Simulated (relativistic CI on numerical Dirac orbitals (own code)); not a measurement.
**Lv⁹³⁺: q coefficients and field-shift factors**

Calculated at this level of theory: Dirac-Coulomb-Breit CI, separate exchange-only KLI orbitals for each configuration, derivatives by finite differences, unscaled Slater integrals, QED left out (own radial code, finite nucleus).

Configurations in the expansion (outside the closed core [Ne]): 3s2 3p6 3d5, 3s2 3p5 3d6, 3s2 3p4 3d7, 3s 3p6 3d6, 3p6 3d7, 3s2 3p6 3d4 4s, 3s 3p5 3d7, 3s2 3p6 3d3 4s2. Levels of other configurations are missing.

With x = (α/α₀)² − 1 an excitation energy changes as ω = ω₀ + qx; K = 2q/ω₀ is the relative enhancement. Terms are leading LS components, so labels can repeat. The field-shift factor is F = δν/δ⟨r²⟩ for the transition from the lowest level.

Lowest level 3s2 3p6 3d5 2D_5/2.

```csv
Level,ω₀ (cm⁻¹),q (cm⁻¹),K,F (GHz/fm²)
3s2 3p6 3d5 4P_5/2,4523443,4.953e+06,2.19,1780
3s2 3p6 3d5 2H_11/2,4636074,4.856e+06,2.09,1790
3s2 3p6 3d5 4G_7/2,4656784,4.918e+06,2.11,1790
3s2 3p6 3d5 4D_3/2,4712460,4.959e+06,2.1,1790
3s2 3p6 3d5 2G_9/2,4751563,4.9e+06,2.06,1790
3s2 3p6 3d5 2D_5/2,4829645,4.928e+06,2.04,1790
3s2 3p6 3d5 2G_7/2,4884746,4.927e+06,2.02,1800
3s2 3p6 3d5 2S_1/2,4939986,4.974e+06,2.01,1800
3s2 3p6 3d5 2D_3/2,5205404,4.991e+06,1.92,1840
3s2 3p6 3d5 6S_5/2,9177475,9.915e+06,2.16,3570
3s2 3p6 3d5 4G_11/2,9259429,9.823e+06,2.12,3580
3s2 3p5 3d6 4G°_11/2,9276495,5.501e+06,1.19,3280
3s2 3p6 3d5 4D_7/2,9293983,9.885e+06,2.13,3570
```

At this charge energies of transitions that change n are usually good to better than 1 %, and those within a shell (Δn = 0) to a few per cent.
